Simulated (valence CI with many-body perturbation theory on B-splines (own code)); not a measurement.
# Cf LXVII: electric-dipole lines

Calculated by relativistic CI+MBPT: four valence electrons over a frozen Dirac-Fock core [Ar] 3d10, a basis of 11 s, 11 p, 9 d, 7 f, 5 g, 2 h, 1 i functions for each j, with the one-electron correlation potential Σ1, the two-electron term Σ2, the three-electron term Σ3, Breit, model QED; selected CI, second order for the rest (own B-spline code, finite nucleus).

The last digits are not significant, and no measured levels were compared; by estimate large intervals hold to a few tenths of a per cent, small ones and those within an open d or f shell to about a per cent.

Lines 1 to 50 of 246 in falling wavelength, among levels below 1440.4 eV, chosen from the strongest by gf and those to the six lowest levels. Wavelengths and rates use the calculated energies. Electric multipoles are in the length gauge, E1 and E2 with the static RPA response of the core. Weak lines are less certain than strong ones. Lines between different terms over intervals too small for the method are left out, as are lines whose strength nearly cancels. The highest levels of a list are the least certain.

Levels are named by their leading jj configuration (3d3/2^4 stands for four electrons in 3d with j = 3/2), which in mixed levels can hold well under half, so a name can repeat and another be missing. Letters in brackets count levels of one name in rising energy.

| λ vac (Å) | Upper | Lower | A (s⁻¹) | S (a.u.) |
| --- | --- | --- | --- | --- |
| 92.15 | (4s 4p1/2 4p3/2 4d3/2) J=3 [a] | (4s^2 4p3/2 4d3/2) J=2 | 1.02e+10 | 2.77e-02 |
| 86.93 | (4s 4p1/2 4p3/2 4d5/2) J=4 [a] | (4s^2 4p3/2 4d5/2) J=4 | 7.31e+09 | 2.13e-02 |
| 85.59 | (4s 4p1/2^2 4d3/2) J=2 | (4s^2 4p1/2 4d3/2) J=1 | 2.31e+10 | 3.58e-02 |
| 85.36 | (4s 4p1/2 4p3/2 4d3/2) J=4 | (4s^2 4p3/2 4d3/2) J=3 | 2.58e+10 | 7.14e-02 |
| 81.61 | (4s 4p1/2 4p3/2 4d5/2) J=4 [b] | (4s^2 4p3/2 4d5/2) J=3 | 1.14e+10 | 2.76e-02 |
| 78.51 | (4s 4p1/2 4p3/2 4d3/2) J=2 [b] | (4s^2 4p3/2 4d3/2) J=2 | 2.78e+10 | 3.31e-02 |
| 78.40 | (4s 4p1/2 4p3/2 4d5/2) J=5 | (4s^2 4p3/2 4d5/2) J=4 | 3.64e+10 | 9.53e-02 |
| 78.16 | (4s 4p1/2 4p3/2 4d5/2) J=3 [a] | (4s^2 4p3/2 4d5/2) J=2 | 1.44e+10 | 2.37e-02 |
| 77.82 | (4s 4p1/2^2 4f5/2) J=2 | (4s^2 4p1/2 4f5/2) J=2 | 1.56e+10 | 1.82e-02 |
| 77.60 | (4s 4p1/2^2 4p3/2) J=2 | (4s^2 4p1/2 4p3/2) J=2 | 3.05e+10 | 3.52e-02 |
| 76.91 | (4s 4p1/2 4p3/2 4d5/2) J=4 [c] | (4s^2 4p3/2 4d5/2) J=3 | 2.61e+10 | 5.27e-02 |
| 76.88 | (4s 4p1/2 4p3/2^2) J=3 | (4s^2 4p3/2^2) J=2 | 3.53e+10 | 5.55e-02 |
| 76.80 | (4s 4p1/2^2 4f5/2) J=3 | (4s^2 4p1/2 4f5/2) J=2 | 4.57e+10 | 7.16e-02 |
| 76.51 | (4s 4p1/2^2 4d5/2) J=3 | (4s^2 4p1/2 4d5/2) J=3 | 3.15e+10 | 4.88e-02 |
| 76.29 | (4s 4p1/2 4p3/2 4d3/2) J=2 [c] | (4s^2 4p3/2 4d3/2) J=1 | 2.10e+10 | 2.30e-02 |
| 76.24 | (4s 4p1/2 4p3/2 4d3/2) J=3 [b] | (4s^2 4p3/2 4d3/2) J=2 | 1.69e+10 | 2.58e-02 |
| 75.70 | (4s 4p1/2^2 4d5/2) J=3 | (4s^2 4p1/2 4d5/2) J=2 | 4.38e+10 | 6.56e-02 |
| 75.54 | (4s 4p1/2 4p3/2 4d3/2) J=1 [c] | (4s^2 4p3/2 4d3/2) J=1 | 4.38e+10 | 2.79e-02 |
| 75.38 | (4p1/2^2 4p3/2^2) J=2 | (4s 4p1/2 4p3/2^2) J=2 [b] | 3.07e+10 | 3.24e-02 |
| 75.13 | (4s 4p1/2 4p3/2 4d5/2) J=3 [b] | (4s^2 4p3/2 4d5/2) J=2 | 2.62e+10 | 3.84e-02 |
| 75.08 | (4s 4p1/2^2 4f7/2) J=4 | (4s^2 4p1/2 4f7/2) J=4 | 3.58e+10 | 6.74e-02 |
| 74.99 | (4s 4p1/2 4p3/2 4d3/2) J=3 [c] | (4s^2 4p3/2 4d3/2) J=3 | 4.61e+10 | 6.72e-02 |
| 74.87 | (4s 4p1/2^2 4f7/2) J=4 | (4s^2 4p1/2 4f7/2) J=3 | 6.14e+10 | 1.15e-01 |
| 74.72 | (4s 4p1/2^2 4p3/2) J=2 | (4s^2 4p1/2 4p3/2) J=1 | 3.41e+10 | 3.52e-02 |
| 74.51 | (4s 4p1/2 4p3/2 4d5/2) J=1 [a] | (4s^2 4p3/2 4d5/2) J=2 | 2.87e+10 | 1.75e-02 |
| 74.46 | (4s 4p1/2 4p3/2 4d5/2) J=1 [c] | (4s^2 4p3/2 4d5/2) J=1 | 4.08e+10 | 2.49e-02 |
| 73.89 | (4s 4p1/2^2 4d3/2) J=1 | (4s^2 4p1/2 4d3/2) J=2 | 6.97e+10 | 4.16e-02 |
| 73.80 | (4s 4p1/2 4p3/2^2) J=1 [a] | (4s^2 4p3/2^2) J=0 | 2.96e+10 | 1.76e-02 |
| 73.59 | (4s 4p1/2 4p3/2 4d5/2) J=2 [c] | (4s^2 4p3/2 4d5/2) J=1 | 4.56e+10 | 4.48e-02 |
| 73.36 | (4s 4p1/2^2 4f5/2) J=2 | (4s^2 4p1/2 4f5/2) J=3 | 7.13e+10 | 6.95e-02 |
| 73.30 | (4s 4p1/2 4p3/2 4d5/2) J=2 [b] | (4s^2 4p3/2 4d5/2) J=2 | 3.17e+10 | 3.08e-02 |
| 72.60 | (4s 4p1/2^2 4f7/2) J=3 | (4s^2 4p1/2 4f7/2) J=4 | 7.06e+10 | 9.33e-02 |
| 72.46 | (4s 4p1/2^2 4f5/2) J=3 | (4s^2 4p1/2 4f5/2) J=3 | 4.28e+10 | 5.62e-02 |
| 72.40 | (4s 4p1/2^2 4f7/2) J=3 | (4s^2 4p1/2 4f7/2) J=3 | 2.21e+10 | 2.89e-02 |
| 71.29 | (4s 4p1/2^2 4d3/2) J=2 | (4s^2 4p1/2 4d3/2) J=2 | 5.05e+10 | 4.51e-02 |
| 71.19 | (4s 4p1/2^2 4d5/2) J=2 | (4s^2 4p1/2 4d5/2) J=3 | 7.65e+10 | 6.81e-02 |
| 70.66 | (4s 4p1/2 4p3/2 4d5/2) J=3 [d] | (4s^2 4p3/2 4d5/2) J=3 | 4.44e+10 | 5.41e-02 |
| 70.49 | (4s 4p1/2^2 4d5/2) J=2 | (4s^2 4p1/2 4d5/2) J=2 | 2.09e+10 | 1.81e-02 |
| 69.93 | (4s 4p1/2 4p3/2 4d5/2) J=4 [b] | (4s^2 4p3/2 4d5/2) J=4 | 2.53e+10 | 3.85e-02 |
| 69.58 | (4s 4p1/2 4p3/2 4d5/2) J=2 [d] | (4s^2 4p3/2 4d5/2) J=3 | 5.97e+10 | 4.96e-02 |
| 69.51 | (4p1/2^2 4p3/2^2) J=0 | (4s 4p1/2 4p3/2^2) J=1 [a] | 1.09e+11 | 1.81e-02 |
| 68.52 | (4s 4p1/2^2 4p3/2) J=1 | (4s^2 4p1/2 4p3/2) J=2 | 9.52e+10 | 4.53e-02 |
| 68.26 | (4s 4p1/2 4p3/2^2) J=1 [a] | (4s^2 4p3/2^2) J=2 | 3.55e+10 | 1.67e-02 |
| 67.72 | (4s 4p1/2 4p3/2^2) J=2 [b] | (4s^2 4p3/2^2) J=2 | 5.57e+10 | 4.27e-02 |
| 67.40 | (4s 4p1/2 4p3/2 4d5/2) J=3 [c] | (4s^2 4p3/2 4d5/2) J=4 | 5.96e+10 | 6.31e-02 |
| 66.85 | (4s 4p1/2 4p3/2^2) J=1 [b] | (4s^2 4p3/2^2) J=2 | 3.96e+10 | 1.75e-02 |
| 66.55 | (4p1/2^2 4p3/2^2) J=2 | (4s 4p1/2 4p3/2^2) J=3 | 1.14e+11 | 8.32e-02 |
| 66.55 | (4s 4p1/2 4p3/2 4d3/2) J=1 [d] | (4s^2 4p3/2 4d3/2) J=2 | 4.52e+10 | 1.97e-02 |
| 66.45 | (4s 4p1/2 4p3/2 4d5/2) J=4 [c] | (4s^2 4p3/2 4d5/2) J=4 | 2.67e+10 | 3.48e-02 |
| 66.26 | (4s 4p1/2^2 4p3/2) J=1 | (4s^2 4p1/2 4p3/2) J=1 | 2.80e+10 | 1.20e-02 |

Run time: the run behind this took 3.1 min of wall time on one thread of Arm Neoverse V2. The host was shared with other jobs, which can slow a run.
